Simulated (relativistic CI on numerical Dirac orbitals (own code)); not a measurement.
Method of calculation: Dirac-Coulomb-Breit CI, orbitals from a KLI potential per configuration, model QED (radiative potential, 1s self-energy scaled to tabulated hydrogen-like ionisation energies up to Z = 110 and extrapolated), unscaled Slater integrals (own radial code, finite nucleus).

The strongest absorption lines from the ground level of an ion, among the configurations computed and to levels below about 1400 eV (vacuum wavelength in nm, gf): 0.98283 (0.65), 1.0551 (0.027), 1.0913 (0.57), 1.1069 (0.17), 1.1180 (0.0035), 1.1362 (0.00067), 1.2160 (6.2e-05), 1.2339 (2.2e-05).

Task: Which ion is it?
A. Ds⁵⁰⁺
B. Mc⁵³⁺
C. Mc⁵⁵⁺
D. Mc⁵⁷⁺

Result: C. Mc⁵⁵⁺ has 60 electrons and the ground level 4d10.4f14 1S_0; the strongest line goes to 4d9.4f14.5p 3D°_1. The pattern of lines fixes the number of electrons, and along that sequence the line energies rise steadily with the charge (about as its square where n changes within one kind of shell, about linearly where n is kept but much faster in heavy ions where fine structure, which grows about as Z⁴, sets the gap, and irregularly where shells cross), which fixes Z. Configurations outside the model, such as inner-shell arrays, can give stronger lines. At this charge energies of transitions that change n are usually good to better than 1 %, and those within a shell (Δn = 0) to a few per cent.

LS names give the leading component of a level, which can be under half, so a name can repeat, a term be missing and a line seem to break the LS rules.

The calculation behind this needed 1.1 s (wall time) on one thread (processor not recorded).
